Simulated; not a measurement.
Reaction (formal exchange of groups at a C–O bond): `CO[SiH](F)S` + `C#CC` → `C#CCC` + `O[SiH](F)S`

Program: an electronic-structure code. Geometries: PBE0-D4/def2-TZVP. ΔE: electronic, gas phase. CCSD(T)/CBS adds triple-zeta CCSD(T) − MP2 to the extrapolated MP2 energy (def2 sets, frozen cores). This one scheme is used for every species. DFT in def2-TZVPP. One conformer a species, not always the lowest.

```json
{"level": "PBE", "ΔE (kJ/mol)": "-55.0"}
{"level": "r2SCAN0", "ΔE (kJ/mol)": "-56.9"}
{"level": "MP2/def2-SVP", "ΔE (kJ/mol)": "-54.2"}
{"level": "SCS-MP2/def2-QZVPP", "ΔE (kJ/mol)": "-58.8"}
```

Task: What does CCSD(T)/CBS give? (An estimate is asked.)

Result: The calculation gave: -58.9 kJ/mol. The listed levels differ from it by 3.9, 2.0, 4.7, 0.1 kJ/mol.

Largest T1 diagnostic among the species: 0.012.

At CCSD(T), def2-SVP lies +11.2 kJ/mol from the extrapolated value and def2-TZVPP +2.0 kJ/mol. In def2-TZVPP, CCSD(T) changes the Hartree–Fock value by −9.4 kJ/mol (the triples alone add −0.7 kJ/mol) and MP2 changes it by −15.2 kJ/mol. Leaving LDA and LC-ωPBE aside and taking each functional with its dispersion term where it has one, the values, not all of them listed here, spread over 11.4 kJ/mol, from PBE-QIDH to BLYP-D4.

CCSD(T)/CBS has its own doubt, a few kJ/mol and more with outer-core shells, so smaller differences from it don't rank the levels.

Wall-clock times of runs on species here (7 to 10 atoms): LC-wPBE/def2-TZVPP single point (3 runs), 0.75 to 2.5 s each; CCSD(T)/def2-SVP single point (4 runs), 0.45 to 4.1 s each; PBE0-D4/def2-TZVP relaxation (4 runs), 4.9 to 60 s each; PBE0-D4/def2-TZVP vibrational analysis (4 runs), 21 s to 2.4 min each. They ran on 2 to 4 threads of various Arm Neoverse and Intel Xeon processors. The hosts were shared, and the program was a development build.
